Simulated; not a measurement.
The numbers below are computed, except where a source is named.
The berkelium ion Bk96+, configuration 1s1. Code: a radial shooting solver on a logarithmic mesh with Libxc functionals. Model: Dirac Kohn-Sham, PBE, spin-unpolarised, spherical densities, finite nucleus; Fermi nuclear charge, rms radius 5.82 fm (estimated from 0.836 A^(1/3) + 0.57 fm).

Radial electron density D(r) = 4 pi r^2 rho(r):

```
   r/bohr * D(r) (the largest magnitude, 61.1, reaches the edge; | marks zero)
0.0007472 |       *
 0.000863 |        *
0.0009966 |          *
 0.001151 |            *
  0.00134 |               *
 0.001547 |                  *
 0.001787 |                     *
 0.002064 |                        *
 0.002403 |                            *
 0.002775 |                                 *
 0.003205 |                                     *
 0.003701 |                                         *
 0.004309 |                                              *
 0.004976 |                                                 *
 0.005747 |                                                    *
 0.006637 |                                                      *
 0.007726 |                                                      *
 0.008923 |                                                    *
  0.01031 |                                                 *
   0.0119 |                                            *
  0.01385 |                                     *
    0.016 |                              *
  0.01848 |                       *
  0.02134 |                *
  0.02484 |         *
  0.02869 |     *
  0.03314 |  *
  0.03827 |*
  0.04455 |*
  0.05145 *
```

D(r) has 1 maximum, at r = 0.00731 bohr.

Cost: the calculation behind this took 0.02 s of wall time on one thread (processor not recorded).
